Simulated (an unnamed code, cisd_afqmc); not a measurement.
System: CH6Ge, charge 0, singlet. CH6Ge (methylgermane, SMILES [CH3][GeH3]).
B3LYP-D3(BJ)/def2-TZVP minimum from the unnamed code:
```xyz
8

Ge    -0.3885     0.0442    -0.0108
C      1.5639    -0.1781     0.0434
H     -1.0012    -0.8622    -1.0954
H     -0.7527     1.5067    -0.3303
H     -1.0084    -0.3299     1.3491
H      1.8186    -1.2130     0.2695
H      1.9945     0.4639     0.8111
H      1.9996     0.0872    -0.9194
```
Charge 0, spin multiplicity 1.

Atomisation energy term by term, kcal/mol (programs: unnamed code, cisd_afqmc). Open shells are spin-unrestricted; no spin-orbit coupling. Correlated methods leave the cores frozen (noble-gas shells, and filled d and f shells in the p block). No relativity. AFQMC is phaseless with a CISD trial state; ± is one standard error, without the phaseless bias. Outlying blocks are dropped, and bars are widened where a walk drifts. Over all cases where full CI ran beside it in this data, AFQMC minus full CI had a median of +0.1 mEh and passed +0.4 mEh in a tenth of the cases. CBS(X,Y): correlation extrapolated as X^-3, Hartree-Fock from the larger set (Q,5: extrapolated as (X+1)exp(-9√X)). A bracket is a step between two methods taken in the basis named. For partners of very few electrons the exact lower level stands in for a higher one.

```tsv
term	basis	kcal/mol
Hartree-Fock	CBS(cc-pVQZ,cc-pV5Z)	455.46
CCSD correlation	CBS(cc-pVQZ,cc-pV5Z)	134.96
(T)	CBS(cc-pVQZ,cc-pV5Z)	5.17
CCSDT(Q) - CCSD(T)	cc-pVTZ	0.13
minus zero-point energy	B3LYP-D3(BJ)/def2-TZVP, harmonic	-37.15
sum: D0		558.6
```

The step beyond CCSD(T) by other levels: AFQMC/CISD in cc-pVDZ 0.53 ± 0.20; CCSDT(Q) in cc-pVDZ 0.34 kcal/mol.
